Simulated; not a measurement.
A set of 12 reactions (isomerisation), with CCSD(T)/CBS values in kJ/mol:

```csv
reaction,ΔE
`O[SiH2]CBF` → `FCOB[SiH3]`,293.2
`O[SiH2]CBF` → `B[Si](C)(O)F`,39.6
`FC(F)=CC(F)(F)F` → `F/C=C(\F)C(F)(F)F`,37.5
`O[SiH2]CBF` → `OCB[SiH2]F`,256.9
`CC1(F)CC1` → `C/C=C(/C)F`,-43.4
`C[C@@H]1CCC[C@@H](O)C1` → `CCCC(=O)CCC`,26.8
`C[Si](O)(O)[SiH3]` → `CO[SiH2]O[SiH3]`,-5.6
`C[C](=O)[GaH][SiH3]` → `O/[C]([GaH2])=C/[SiH3]`,49.2
`N[SiH](Cl)[AlH][OH]` → `[NH2][Al]([OH])[SiH2]Cl`,-39.2
`C[Si](O)(O)[SiH3]` → `OC([SiH3])O[SiH3]`,288.2
`BC=C(C)C` → `B/C(C)=C/C`,11.4
`F/C=[C](/[AlH2])[SiH3]` → `C=[CH][Al]([F])[SiH3]`,-249.6
```

Calculated with an electronic-structure code (gas phase, PBE0-D4/def2-TZVP geometries, no zero-point term in ΔE). CBS: MP2 limit from def2 TZ/QZ plus the TZ coupled-cluster correction, frozen cores. Double bonds are as drawn, so ΔE can hold a change between cis and trans. DFT in def2-TZVPP. B3LYP here is the variant with VWN-RPA as its local correlation; programs differ in this. For Ga outer-core shells are correlated without core-valence functions, which leaves a few kJ/mol of doubt a bond. Scalar relativity is left out up to krypton. One conformer a species, not always the lowest. Close contacts that the SMILES don't draw, and that count in the energies: H···B 1.47 Å in `OCB[SiH2]F`.

Problem. Give the mean, mean absolute and largest difference (level minus CCSD(T)/CBS, kJ/mol) for: PBE-D4, r2SCAN-D4, PBE0-D4, B3LYP-D4, ωB97X-V, ωB97M-V, B2PLYP, B3LYP, HF/def2-TZVPP, MP2/def2-TZVPP, SCS-MP2/def2-TZVPP, CCSD(T)/def2-TZVPP, MP2/def2-QZVPP, CCSD/CBS(def2). (Best estimate.)

Solution. Computed: 
```tsv
level	mean	mean absolute	largest
PBE-D4	0.4	13.0	-29.3
r2SCAN-D4	2.1	6.7	12.9
PBE0-D4	2.8	8.4	18.4
B3LYP-D4	-3.4	8.0	-21.8
ωB97X-V	0.3	7.3	-17.2
ωB97M-V	1.7	5.0	18.3
B2PLYP	-2.1	6.1	-21.8
B3LYP	-5.2	9.8	-34.6
HF/def2-TZVPP	-6.4	14.2	-46.9
MP2/def2-TZVPP	4.5	5.9	14.4
SCS-MP2/def2-TZVPP	-0.4	5.5	-18.0
CCSD(T)/def2-TZVPP	-0.5	3.2	-8.0
MP2/def2-QZVPP	4.6	6.3	19.5
CCSD/CBS(def2)	-0.3	1.7	-5.4
```

The largest T1 diagnostic in the set is 0.017, for `C[C](=O)[GaH][SiH3]` (customary mark 0.02).

CCSD(T)/CBS is a level of theory with its own doubt, and the functionals carry their triple-zeta basis error, so these figures describe this set and don't rank the functionals.

Wall-clock times of runs on species here (9 to 22 atoms): PBE-D4/def2-TZVPP single point (21 runs), 0.95 to 3.8 s each on 2 to 8 threads, plus one NVIDIA H100 GPU for 2 of the runs; B3LYP-D4/def2-TZVPP single point (21 runs), 1.4 to 7.5 s each on 2 to 8 threads, plus one NVIDIA H100 GPU for 2 of the runs; MP2/def2-QZVPP single point (21 runs), 9 to 40 s each on 2 to 8 threads, plus one NVIDIA H100 GPU for 2 of the runs; PBE0-D4/def2-TZVP vibrational analysis (15 runs), 63 s to 4 min each on 4 to 8 threads. They ran on various AMD EPYC, Arm Neoverse and Intel Xeon processors. The hosts and some GPUs were shared with other jobs. The program was a development build.
